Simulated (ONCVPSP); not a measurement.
# Logarithmic derivatives: Au, ONCV

ONCVPSP 4.0.1 input, shortened (lines: element, Z, core and valence counts, functional; n l f; lmax; l rc ep ncon nbas qcut; lloc lpopt rc5 dvloc0; l nproj debl; icmod fcfact rcfact), revPBE, scalar-relativistic:

```
  Au 79.00   10    4  -102130      upf
    1    0    2.00
    2    0    2.00
    2    1    6.00
    3    0    2.00
    3    1    6.00
    3    2   10.00
    4    0    2.00
    4    1    6.00
    4    2   10.00
    4    3   14.00
    5    0    2.00
    5    1    6.00
    5    2    9.00
    6    0    2.00
    2
    0    1.60    0.00    4    7    8.10
    1    1.40    0.00    4    7   11.90
    2    1.95    0.00    4    9    8.70
    4    5    1.00    0.00
    0    3    1.00
    1    1    2.00
    2    2    1.10
    1    0.60    0.00
```

The phase is arctan(r·R′/R) of the radial function R(r), unwrapped; energies in Ha, scanned from -6 to 5 Ha. A pole is an energy at which the radial function vanishes at the test radius. The pseudo phase is shifted by a multiple of π to meet the all-electron one at the reference energy, and phase errors are pseudo minus all-electron; the curves can meet again beyond the range given. Levels narrower than the energy grid can be missing from the lists of poles.

| channel | radius (bohr) | reference energy (Ha) | poles, all-electron | poles, pseudo | unbroken range about the reference energy with phases within 0.05 rad | phase error 1 Ha above the reference energy (rad) |
| --- | --- | --- | --- | --- | --- | --- |
| s | 1.62 | -0.24 | -3.78 | -3.78 | the whole range | +0.000 |
| p | 1.42 | -2.30 | -0.86 | -0.90 | below 1.2 | -0.002 |
| d | 1.98 | -0.33 | 0.29 | 0.29 | the whole range | +0.000 |

Phases in the d channel:

```
E (Ha)  all-electron  pseudo
 -5.96         1.395   1.395
 -5.68         1.390   1.390
 -5.40         1.384   1.384
 -5.12         1.378   1.378
 -4.84         1.371   1.371
 -4.56         1.363   1.363
 -4.28         1.354   1.354
 -4.00         1.344   1.344
 -3.72         1.332   1.332
 -3.44         1.319   1.319
 -3.16         1.302   1.302
 -2.88         1.283   1.283
 -2.60         1.258   1.258
 -2.32         1.227   1.226
 -2.04         1.184   1.183
 -1.76         1.121   1.121
 -1.48         1.020   1.020
 -1.20         0.829   0.829
 -0.92         0.382   0.382
 -0.64        -0.521  -0.521
 -0.36        -1.144  -1.144
 -0.08        -1.403  -1.403
  0.20        -1.539  -1.539
  0.48        -1.630  -1.630
  0.76        -1.704  -1.704
  1.04        -1.775  -1.775
  1.32        -1.856  -1.856
  1.60        -1.960  -1.960
  1.88        -2.116  -2.117
  2.16        -2.386  -2.387
  2.44        -2.878  -2.880
  2.72        -3.525  -3.528
  3.00        -3.976  -3.978
  3.28        -4.217  -4.219
  3.56        -4.355  -4.357
  3.84        -4.442  -4.444
  4.12        -4.503  -4.505
  4.40        -4.548  -4.549
  4.68        -4.582  -4.584
  4.96        -4.611  -4.613
```

The ONCVPSP run behind this took 9.2 s of wall time on one thread (processor not recorded).
